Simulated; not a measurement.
Yb V, configuration [Xe] 4f12 (the NIST ground configuration). All-electron calculation, scalar-relativistic Kohn-Sham, LDA (Slater exchange, Perdew-Wang correlation), spin-unpolarised, spherical densities, finite nucleus; Fermi nuclear charge, rms radius 5.3108 fm. Program: a radial shooting solver on a logarithmic mesh with Libxc functionals.

X-ray form factor f0, the Fourier transform of the density (f0(0) = 66):

| sin(theta)/lambda (1/angstrom) | f0 (electrons) |
|---|---|
| 0.05 | 65.462 |
| 0.1 | 63.916 |
| 0.15 | 61.545 |
| 0.2 | 58.605 |
| 0.25 | 55.358 |
| 0.3 | 52.034 |
| 0.4 | 45.750 |
| 0.5 | 40.353 |
| 0.6 | 35.832 |
| 0.8 | 28.721 |
| 1 | 23.532 |
| 1.25 | 19.203 |
| 1.5 | 16.509 |
| 2 | 13.006 |

Run time: the run behind this took 0.13 s on one thread (processor not recorded).
